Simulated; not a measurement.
Reactions of CH8O2Si2 (`CO[SiH2][SiH2]O`).

Isolated molecules relaxed with PBE0-D4/def2-TZVP; ΔE leaves out vibrations. CCSD(T)/CBS adds triple-zeta CCSD(T) − MP2 to the extrapolated MP2 energy (def2 sets, frozen cores). This one scheme is used for every species, atoms too. Functionals use def2-TZVPP. Open shells (•) are unrestricted, without spin–orbit coupling. Spin–orbit coupling would lower the free atoms: a little for C, O, Si. def2 core potentials past Kr. Bonds to Ge, Mo, Se are less sure, by a few kJ/mol each and by 10 to 20 or more in all where they break to atoms, as the def2 sets lack core-valence functions. Scalar relativity is left out up to krypton. Each species was taken in one conformer, which may not be the lowest.

```
                                                                                                reaction  MP2/CBS(def2) (eV)  ωB97X-V (eV)  CCSD/CBS(def2) (eV)  CCSD(T)/CBS(def2) (eV)
                                                    `CO[SiH2][SiH2]O` + H₂Se → `CO[SiH2][SeH]` + silanol               -0.96         -0.78                -0.85                   -0.84
                                                       `CO[SiH2][SiH2]O` + NH₃ → `CO[SiH2][SiH2]N` + H₂O                0.39          0.41                 0.41                    0.39
                                                                  `CO[SiH2][SiH2]O` → `CO[SiH](O)[SiH3]`               -0.34         -0.35                -0.34                   -0.35
                                               `CO[SiH2][SiH2]O` + `N=C=O` → `O=C=N[SiH2]O` + `CO[SiH3]`               -1.36         -1.22                -1.29                   -1.25
`CO[SiH2][SiH2]O` + `[OH][Mo]([F])(=[S])([Cl])[Cl]` → `O[SiH2][SiH2]O` + `C[O][Mo]([F])(=[S])([Cl])[Cl]`               -0.44         -0.32                -0.33                   -0.38
                                                            `CO[SiH2][SiH2]O` → C• + 8 H• + 2 O• + 2 Si•               47.82         47.42                46.79                   47.35
                                       `CO[SiH2][SiH2]O` + `S[SiH2]Cl` → `O[SiH2]S[SiH2]Cl` + `CO[SiH3]`               -1.10         -0.93                -0.95                   -0.97
                       `CO[SiH2][SiH2]O` + `Cl[CH2][GeH2][SeH]` → `O[SiH2][SiH2]CCl` + `C[O][GeH2][SeH]`                0.42          0.36                 0.43                    0.40
                                                                  `CO[SiH2][SiH2]O` → `C[SiH2][SiH](O)O`               -1.36         -1.21                -1.27                   -1.29
                                                         `CO[SiH2][SiH2]O` + H₂ → `CO[SiH2][SiH3]` + H₂O                0.61          0.55                 0.52                    0.54
```

Largest T1 diagnostic: 0.024, for `C[O][Mo]([F])(=[S])([Cl])[Cl]`.

Wall-clock times of runs on species here (2 to 14 atoms): PBE0-D4/def2-TZVPP single point (22 runs), 0.05 to 8 s each on 2 to 8 threads, plus one NVIDIA H100 GPU for 3 of the runs; wB97X-V/def2-TZVPP single point (22 runs), 0.15 to 16 s each on 2 to 8 threads, plus one NVIDIA H100 GPU for 3 of the runs; CCSD(T)/def2-TZVPP single point (22 runs), 0.1 s to 6.6 min each on 2 to 8 threads, plus one NVIDIA H100 GPU for 5 of the runs; PBE0-D4/def2-TZVP relaxation (22 runs), 0.15 to 73 s each on 2 to 8 threads, plus one NVIDIA H100 GPU for 5 of the runs; PBE0-D4/def2-TZVP vibrational analysis (16 runs), 0.15 s to 4.1 min each on 2 to 8 threads, plus one NVIDIA H100 GPU for one of the runs. They ran on various AMD EPYC, Arm Neoverse and Intel Xeon processors (where recorded). Some hosts and some GPUs were shared, so the times are rough. The program was a development build.
